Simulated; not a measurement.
trans-Co(H2O)2(acac)2 (C10H18CoO6), relaxed as a quartet with UKS r2SCAN-D4/def2-SVP, starting from the GFN2-xTB geometry. Force threshold 0.03 eV/Å.

Start:

```xyz
35

Co    0.004   -0.003    0.003
O     2.215   -0.496    0.579
H     2.093   -1.451    0.622
H     2.155   -0.162    1.481
O    -2.207    0.491   -0.570
H    -2.148    0.159   -1.473
H    -2.083    1.446   -0.611
O    -0.250    0.319    1.978
C    -1.183   -0.220    2.639
C    -1.787    0.569    3.782
C    -1.691   -1.498    2.388
C    -1.287   -2.258    1.287
C    -1.998   -3.571    1.035
O    -0.364   -1.925    0.490
H    -1.782   -0.021    4.696
H    -1.222    1.486    3.932
H    -2.818    0.821    3.542
H    -2.475   -1.878    3.022
H    -1.955   -4.201    1.921
H    -1.533   -4.084    0.197
H    -3.043   -3.380    0.801
O     0.260   -0.326   -1.972
C     1.186    0.217   -2.638
C     1.789   -0.569   -3.782
C     1.688    1.499   -2.390
C     1.284    2.258   -1.288
C     1.988    3.576   -1.041
O     0.368    1.920   -0.486
H     1.759    0.014   -4.700
H     2.829   -0.799   -3.557
H     1.240   -1.497   -3.918
H     2.467    1.883   -3.028
H     1.988    4.183   -1.944
H     3.021    3.386   -0.757
H     1.491    4.111   -0.237
```

| step | energy (eV) | largest force component (eV/Å) | SCF passes |
| --- | --- | --- | --- |
| 1 | -60542.7470 | 0.673 | 62 |
| 2 | -60543.0040 | 0.226 | 65 |
| 3 | -60543.0494 | 0.253 | 64 |
| 4 | -60543.0660 | 0.138 | 59 |
| 5 | -60543.0767 | 0.083 | 46 |
| 6 | -60543.0825 | 0.033 | 53 |
| 7 | -60543.0865 | 0.067 | 54 |
| 8 | -60543.0897 | 0.222 | 59 |
| 9 | -60543.0978 | 0.101 | 52 |
| 10 | -60543.1080 | 0.073 | 60 |
| 11 (rejected) | -60543.0971 | 0.484 | 65 |
| 13 (rejected) | -60543.1115 | 0.440 | 53 |
| 15 | -60543.1335 | 0.055 | 45 |
| 17 | -60543.1428 | 0.212 | 46 |
| 19 | -60543.1548 | 0.119 | 53 |
| 21 | -60543.1614 | 0.169 | 50 |
| 23 | -60543.1675 | 0.046 | 48 |
| 25 (rejected) | -60543.1686 | 0.087 | 46 |
| 27 (rejected) | -60543.1694 | 0.074 | 45 |
| 29 (rejected) | -60543.1698 | 0.050 | 44 |
| 31 | -60543.1701 | 0.041 | 54 |
| 32 | -60543.1702 | 0.017 | 38 |

Force components are those of the run's own axes.

End:

```
atom   x (Å)   y (Å)   z (Å)
 Co1  -0.001   0.000   0.000
  O2   2.004  -0.577   0.723
  H3   1.770  -1.518   0.780
  H4   1.832  -0.248   1.620
  O5  -2.005   0.578  -0.723
  H6  -1.833   0.249  -1.620
  H7  -1.770   1.518  -0.780
  O8  -0.390   0.425   1.922
  C9  -1.218  -0.203   2.657
 C10  -1.654   0.511   3.913
 C11  -1.720  -1.493   2.383
 C12  -1.324  -2.278   1.279
 C13  -1.872  -3.676   1.131
 O14  -0.509  -1.904   0.377
 H15  -2.322  -0.092   4.542
 H16  -0.764   0.803   4.493
 H17  -2.164   1.446   3.632
 H18  -2.421  -1.930   3.096
 H19  -2.518  -3.978   1.966
 H20  -1.035  -4.388   1.036
 H21  -2.442  -3.738   0.189
 O22   0.391  -0.426  -1.922
 C23   1.221   0.201  -2.655
 C24   1.662  -0.514  -3.908
 C25   1.721   1.493  -2.382
 C26   1.322   2.279  -1.281
 C27   1.864   3.680  -1.135
 O28   0.505   1.905  -0.379
 H29   2.330   0.089  -4.538
 H30   2.176  -1.447  -3.623
 H31   0.775  -0.812  -4.490
 H32   2.423   1.930  -3.095
 H33   2.519   3.978  -1.965
 H34   2.422   3.749  -0.187
 H35   1.024   4.389  -1.055
```

By distances, no bond broke or formed. The bond that changes most is Co1–O5, from 2.34 to 2.21 Å (atoms count from 1).

The force fell under the threshold at step 26, but the optimiser went on. No frequencies were taken in this run, so the end may be a saddle point.

Hardware: 2 threads of AMD EPYC 7R13 on a shared host and a share (18 GiB) of an NVIDIA H100 80GB HBM3. Wall time 3.3 min, peak host memory 1.3 GiB.
